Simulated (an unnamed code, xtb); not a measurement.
Final energies of C5H11O3Si (drawn as [CH2]O[Si](C=C)(OC)OC), multiplicity 2 in kcal/mol relative to the start "reference geometry (rough xTB geometry)", each level at its own relaxed geometry (xtb for GFN2-xTB, else the unnamed code in def2-SVP; the unnamed code runs unrestricted). A star marks a level that ends at another structure (bonds, symmetry or shape) than B3LYP (VWN5). A few starts can't show that the lowest structure is among them.

GFN2-xTB has no spin polarisation.

B3LYP (VWN5) and PBE each started from a stationary point reached with GFN2-xTB; from the start with torsions set, both leave the GFN2-xTB conformer as they relax.

The structure taken as zero, at B3LYP (VWN5)/def2-SVP:

```xyz
20

C      1.7158    -1.0261    -1.8741
O      0.6726    -0.2207    -1.5453
Si     0.1281     0.1800    -0.0150
C     -0.9167     1.6952    -0.2454
C     -1.1301     2.2929    -1.4271
O      1.4452     0.4069     0.9483
C      1.6436     0.0802     2.3068
O     -0.7239    -1.0564     0.6891
C     -1.8932    -1.6804     0.2059
H      1.8780    -1.1612    -2.9463
H      2.5326    -1.1380    -1.1535
H     -1.3934     2.1259     0.6466
H     -1.7566     3.1878    -1.5229
H     -0.6803     1.9098    -2.3494
H      2.7032    -0.1826     2.4606
H      1.0190    -0.7737     2.6189
H      1.4095     0.9429     2.9568
H     -2.3127    -2.3127     1.0047
H     -1.6762    -2.3237    -0.6658
H     -2.6644    -0.9462    -0.0929
```
Charge 0, spin multiplicity 2.

Some of these ends are very flat (a mode under 20 cm⁻¹), so their symmetry is not resolved and earns no star.

```tsv
start	ends at B3LYP (VWN5) as	GFN2-xTB	PBE	B3LYP (VWN5)
torsions set: C1-O2-Si3-C4 = 60 deg, O2-Si3-C4-C5 = 90 deg	same bonds (C1); against the zero: nearly the same geometry	-1.5*	0.0	0.0
reference geometry (rough xTB geometry)	same bonds (C1)	0.0	0.0	0.0
```

* torsions set: C1-O2-Si3-C4 = 60 deg, O2-Si3-C4-C5 = 90 deg, GFN2-xTB: same bonds (C1); against B3LYP (VWN5): O–Si 1.62/1.63 against 1.65/1.66/1.67 Å; C–Si 1.90 against 1.85 Å; C–O–Si–O torsions 56/59/61/170/173/175° against 22/39/59/76/142/176°: another conformer.
